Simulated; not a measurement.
All-electron atom: the californium ion Cf11+ in [Hg] 5f5 6p2 (the NIST ground configuration). Calculated with a radial shooting solver on a logarithmic mesh with Libxc functionals: Dirac Kohn-Sham, exchange-only PBE, spin-unpolarised, spherical densities, finite nucleus; open shells fill j = l - 1/2 first; Fermi nuclear charge, rms radius 5.84 fm (estimated from 0.836 A^(1/3) + 0.57 fm).

Unscreened Slater integrals over Kohn-Sham orbitals (cm^-1). Large and small components are both included. Empty in this configuration: 5f7/2.

| integral | value |
|---|---|
| F0(5f5/2,5f5/2) | 210250 |
| F2(5f5/2,5f5/2) | 108550 |
| F4(5f5/2,5f5/2) | 72526 |
| F0(5f5/2,6p1/2) | 174520 |
| G2(5f5/2,6p1/2) | 50949 |
| F0(5f5/2,6s1/2) | 182120 |
| G3(5f5/2,6s1/2) | 51159 |
| F0(5f5/2,5d5/2) | 229950 |
| F2(5f5/2,5d5/2) | 116740 |
| F4(5f5/2,5d5/2) | 77772 |
| G1(5f5/2,5d5/2) | 143860 |
| G3(5f5/2,5d5/2) | 90342 |
| G5(5f5/2,5d5/2) | 65029 |
| F0(5f5/2,5f7/2) | 208660 |
| F2(5f5/2,5f7/2) | 107760 |
| F4(5f5/2,5f7/2) | 72000 |
| G2(5f5/2,5f7/2) | 107580 |
| G4(5f5/2,5f7/2) | 71897 |
| G6(5f5/2,5f7/2) | 53428 |
| F0(6p1/2,6p1/2) | 156690 |
| F0(6p1/2,6s1/2) | 161390 |
| G1(6p1/2,6s1/2) | 112420 |
| F0(6p1/2,5d5/2) | 183710 |
| G3(6p1/2,5d5/2) | 26161 |
| F0(6p1/2,5f7/2) | 173760 |
| G4(6p1/2,5f7/2) | 40158 |
| F0(6s1/2,6s1/2) | 166740 |
| F0(6s1/2,5d5/2) | 192780 |
| G2(6s1/2,5d5/2) | 35670 |
| F0(6s1/2,5f7/2) | 181240 |
| G3(6s1/2,5f7/2) | 52375 |
| F0(5d5/2,5d5/2) | 257290 |
| F2(5d5/2,5d5/2) | 136520 |
| F4(5d5/2,5d5/2) | 93481 |
| F0(5d5/2,5f7/2) | 227800 |
| F2(5d5/2,5f7/2) | 115120 |
| F4(5d5/2,5f7/2) | 76506 |
| G1(5d5/2,5f7/2) | 141360 |
| G3(5d5/2,5f7/2) | 88692 |
| G5(5d5/2,5f7/2) | 63834 |
| F0(5f7/2,5f7/2) | 207120 |
| F2(5f7/2,5f7/2) | 107050 |
| F4(5f7/2,5f7/2) | 71538 |
| F6(5f7/2,5f7/2) | 53162 |

The calculation behind this took 0.2 s on one thread (processor not recorded).
